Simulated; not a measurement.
Es2+, configuration [Rn] 5f9.5 7s0.5 7p1 (fractional occupations, a model configuration). Method: scalar-relativistic Kohn-Sham, r2SCAN, spin-unpolarised, spherical densities, finite nucleus; meta-GGA in the generalised Kohn-Sham scheme; Fermi nuclear charge, rms radius 5.85 fm (estimated from 0.836 A^(1/3) + 0.57 fm); computed with a radial shooting solver on a logarithmic mesh with Libxc functionals.

Normalised radial functions P(r) = r R(r), r in bohr:

```
   r/bohr * 5p, o 6p (the largest magnitude, 1.23, reaches the edge; | marks zero, & curves that meet)
  0.00155                             &
 0.002524                             o*
 0.004079                             |&
 0.006593                             |o *
  0.01065                             | o  *
  0.01722                             |  o    *
  0.02805                             |   o     *
  0.04533                             | o *
  0.07326                    *    o   |
   0.1184                  *      o   |
   0.1913                             |    o      *
   0.3117                             |   o       *
   0.5037  *               o          |
    0.814    *                        |  o
    1.315                        *    |                    o
    2.126                             *            o
    3.436                             * o
    5.597                             &
    9.045                             &
```

5p: eigenvalue -304.46 eV, 3 radial nodes at r = 0.0541, 0.154, 0.362 bohr, <r> = 0.655 bohr, 90 % of the charge inside 0.930 bohr. 6p: eigenvalue -48.368 eV, 4 radial nodes at r = 0.0539, 0.153, 0.347, 0.772 bohr, <r> = 1.56 bohr, 90 % of the charge inside 2.23 bohr.

Cost: the run behind this took 0.16 s (wall time) on one thread (processor not recorded).
